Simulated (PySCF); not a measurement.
## Electronic absorption of C2H11NOSi3

Species: C2H11NOSi3.
InChI=1S/C2H11NOSi3/c1-2(4)7-3(5)6/h7H2,1,5-6H3

Method used: TDDFT CAM-B3LYP/def2-SVPD, vertical, gas phase, core orbitals frozen in the response (PySCF). Geometry: GFN2-xTB, one conformer, isolated molecule. GFN2-xTB frequencies show an imaginary mode (34i cm⁻¹), so this geometry is no minimum at that level. Torsions of this conformer, `[CH3:1][C:2](=[O:3])[SiH2:4][N:5]([SiH3:6])[SiH3:7]`: C1–C2–Si4–N5 180°, C2–Si4–N5–Si6 178°.

```
state  E (eV)  ν̃ (cm⁻¹)       f  |μ| (D)  main configurations (H = HOMO, L = LUMO)
   S1    3.68      29670  0.0005     0.20                                 H→L (94%)
   S2    5.62      45360   0.013     0.78                               H-1→L (98%)
   S3    6.25      50390  0.0002     0.09                             H-1→L+1 (91%)
   S4    6.49      52340  0.0039     0.40                               H→L+1 (82%)
   S5    6.62      53410   0.023     0.95              H-1→L+2 (62%), H-1→L+4 (22%)
   S6    6.76      54530  0.0003     0.11                               H→L+2 (86%)
   S7    7.13      57490  0.0020     0.28                               H-2→L (82%)
   S8    7.52      60610   0.055     1.38   H→L+3 (28%), H-1→L+4 (21%), H→L+4 (17%)
```

Triplets, Tamm–Dancoff:

| state | E (eV) | λ (nm) | main configurations (H = HOMO, L = LUMO) |
| --- | --- | --- | --- |
| T1 | 3.04 | 407.4 | H→L (93%) |
| T2 | 5.46 | 227.0 | H-1→L (88%) |
| T3 | 5.87 | 211.1 | H-7→L (53%), H-4→L (12%), H-13→L (10%) |

The lowest singlet lies at 3.68 eV (337 nm, ultraviolet) and is very weak; its leading configuration is HOMO→LUMO (94%). The most intense listed level is S8 at 7.52 eV (165 nm, f = 0.055), 3.84 eV above S1. It is the last of those listed, so stronger ones may follow. Löwdin shares by element: HOMO oxygen 44%, carbon 25%, silicon 10% or more (atoms not listed hold the other 21%); LUMO carbon 45%, oxygen 32%, silicon 10% or more. Weighted by f, the mean energy of these states is 6.98 eV. The listed states span 3.84 eV, and the widest gap between neighbours is 1.94 eV (S1 to S2). Orbital energies (eV): HOMO-3 -11.03, HOMO-2 -10.20, HOMO-1 -8.79, HOMO -8.60, LUMO -0.27, LUMO+1 0.79, LUMO+2 0.90. Singlets were solved by full linear response, triplets in the Tamm–Dancoff approximation.

Timing: the TDDFT CAM-B3LYP/def2-SVPD run behind this (18 atoms in its input) needed 2 min of wall time on one thread of Arm Neoverse N1, with a peak memory of 1.2 GiB. The host was shared, so the time is rough.
